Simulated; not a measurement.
```yaml
crystal:
  periodic: [false, false, false]
  atoms:
    - {symbol: Ca, position_ang: [-1.988240, 1.027120, 0.587997]}
    - {symbol: Ca, position_ang: [1.691696, 0.738769, 1.396065]}
    - {symbol: Ca, position_ang: [-0.225095, -2.294615, 0.207426]}
    - {symbol: Ca, position_ang: [0.521748, 0.528775, -2.191326]}
    - {symbol: Te, position_ang: [-2.083381, -0.909830, -1.718672]}
    - {symbol: Te, position_ang: [0.278040, 2.824944, -0.254957]}
    - {symbol: Te, position_ang: [-0.643085, -0.651303, 2.697904]}
    - {symbol: Te, position_ang: [2.448317, -1.263849, -0.724426]}
basis:
  gaussian: {orbitals: def2-TZVP, initial_orbitals: start.molden}
hamiltonian: {xc: {name: CAM-B3LYP}, dispersion: d4}
scf: {omitted_lower_state_checks: [starts]}
output: {orbitals: {seedname: orbitals}}
```

The file start.molden holds the orbitals of an earlier run on this structure, at another level or in another basis.

```sh
$ dft run in.yaml --threads 4 --pin off --events-out ev --progress --plain --max-ram 4787MiB
```

(1) Does this run fit into the memory that it is given?

Results:

(1) No. It has 344 basis functions, and the program plans for 6 GiB where 5 GiB are given.

Run time: the CAM-B3LYP-D4/def2-TZVP single point behind this (8 atoms in its input) lasted 10 s of wall time on 4 threads of Arm Neoverse V1. The host was shared with other jobs. The program was a development build.
